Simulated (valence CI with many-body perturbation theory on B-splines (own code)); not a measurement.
**Cf58+: fill in the table**

Level of theory: relativistic CI+MBPT: four valence electrons over a frozen Dirac-Fock core [Kr], radial functions for each j: 9 s, 9 p, 10 d, 8 f, 5 g, 3 h, 1 i, with the one-electron correlation potential Σ1 (screened to all orders), the two-electron term Σ2, the three-electron term Σ3, Breit, model QED; selected single and double excitations, second order for the rest (own B-spline code, finite nucleus).

No measured spectrum was set against this ion. As an estimate, large intervals hold to a few tenths of a per cent, small ones and those within an open d or f shell to about a per cent. The list stops below the first excitations out of the core. Only levels of the ground parity were solved; by the run's estimate the other parity begins above the list, which can be wrong where configurations are misplaced.

```tsv
Level	E (cm⁻¹)
(4d3/2^4) J=0	0
(4d3/2^3 4d5/2) J=1	606550
(4d3/2^3 4d5/2) J=4	?
(4d3/2^3 4d5/2) J=2	682670
(4d3/2^3 4d5/2) J=3	696050
(4d3/2^2 4d5/2^2) J=2 [a]	?
(4d3/2^2 4d5/2^2) J=0 [a]	1254700
(4d3/2^2 4d5/2^2) J=4 [a]	1271500
(4d3/2^2 4d5/2^2) J=3 [a]	1278200
(4d3/2^2 4d5/2^2) J=5	1297300
(4d3/2^2 4d5/2^2) J=6	?
(4d3/2^2 4d5/2^2) J=1	1321400
(4d3/2^2 4d5/2^2) J=3 [b]	?
(4d3/2^2 4d5/2^2) J=4 [b]	1340000
(4d3/2^2 4d5/2^2) J=2 [b]	?
(4d3/2^2 4d5/2^2) J=2 [c]	1405100
(4d3/2^2 4d5/2^2) J=4 [c]	1428200
(4d3/2^2 4d5/2^2) J=2 [d]	?
(4d3/2^2 4d5/2^2) J=0 [b]	1572900
```

Levels are named by their leading jj configuration (3d3/2^4 stands for four electrons in 3d with j = 3/2), which in mixed levels can hold well under half, so a name can repeat and another be missing. Letters in brackets count levels of one name in rising energy.

Question: The levels stand in rising order. What does the calculation give for the missing energies?

Answer: (4d3/2^3 4d5/2) J=4 665870; (4d3/2^2 4d5/2^2) J=2 [a] 1251700; (4d3/2^2 4d5/2^2) J=6 1314100; (4d3/2^2 4d5/2^2) J=3 [b] 1331900; (4d3/2^2 4d5/2^2) J=2 [b] 1346700; (4d3/2^2 4d5/2^2) J=2 [d] 1490500.

The run behind this needed 2 min (wall time) on one thread of Intel Xeon Platinum 8488C (Sapphire Rapids). The host was shared with other jobs, which can slow a run.
